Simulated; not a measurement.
The numbers below are computed, except where a source is named.
Sg I, configuration [Rn] 5f14 6d3 7s2 7d1 (not the ground configuration).

Code: a radial shooting solver on a logarithmic mesh with Libxc functionals. Model: Dirac Kohn-Sham, BLYP, spin-unpolarised, spherical densities, finite nucleus; open shells fill j = l - 1/2 first; Fermi nuclear charge, rms radius 5.97 fm (estimated from 0.836 A^(1/3) + 0.57 fm).

Energy parts (eV):
total: -1108784.07
kinetic: 1495592.91
electron-nucleus: -2989591.69
Hartree: 402364.51
exchange-correlation: -17149.80

Orbitals (lengths in bohr, moments of r in powers of bohr; <r^-3> diverges for s and p1/2):
orbital  occ.  eigenvalue (eV)  <r^-3>      <r^2>  small-component weight
1s1/2       2        -165133.2       -  0.0001705                1.79e-01
2s1/2       2        -32679.40       -   0.002446                4.35e-02
2p1/2       2        -31749.88       -   0.001613                4.40e-02
2p3/2       4        -23777.48   59910   0.002763                3.45e-02
3s1/2       2        -8613.899       -    0.01601                1.52e-02
3p1/2       2        -8168.855       -    0.01410                1.53e-02
3p3/2       4        -6265.840   15850    0.02008                1.25e-02
3d3/2       4        -5567.603    2860    0.01479                1.24e-02
3d5/2       6        -5220.669    1995    0.01633                1.17e-02
4s1/2       2        -2378.639       -    0.07238                5.83e-03
4p1/2       2        -2165.650       -    0.07072                5.74e-03
4p3/2       4        -1635.789    4517    0.09545                4.66e-03
4d3/2       4        -1302.115   788.6    0.09164                4.44e-03
4d5/2       6        -1211.806   531.9    0.09890                4.20e-03
4f5/2       6        -772.4553   141.7    0.08677                3.85e-03
4f7/2       8        -746.5414   129.7    0.09003                3.76e-03
5s1/2       2        -580.0898       -     0.2872                2.12e-03
5p1/2       2        -488.3050       -     0.3016                2.01e-03
5p3/2       4        -343.7137    1223     0.4067                1.58e-03
5d3/2       4        -209.7432   187.9     0.4750                1.35e-03
5d5/2       6        -188.7391   123.9     0.5156                1.26e-03
5f5/2       6         -36.4331   21.15     0.8639                8.01e-04
5f7/2       8         -32.7337   18.83     0.9159                7.63e-04
6s1/2       2         -95.0735       -      1.313                5.54e-04
6p1/2       2         -65.3433       -      1.570                4.63e-04
6p3/2       4         -40.2583   195.2      2.341                3.10e-04
6d3/2       3          -9.3413   14.59      5.198                1.40e-04
6d5/2       0          -7.7990   8.742      6.067                1.20e-04
7s1/2       2         -10.9358       -      9.044                7.74e-05
7d3/2       1          -0.5724  0.3206      130.4                4.44e-06
7d5/2       0          -0.5368  0.2145      140.9                4.16e-06

The highest occupied level is 7d3/2 at -0.572 eV. The configuration is held as typed, so some empty levels lie below it. The electron density at the nucleus is 2.053e+07 e/bohr^3. The density falls to 0.001 e/bohr^3 at r = 4.53 bohr.

The run behind this needed 0.31 s on one thread (processor not recorded).
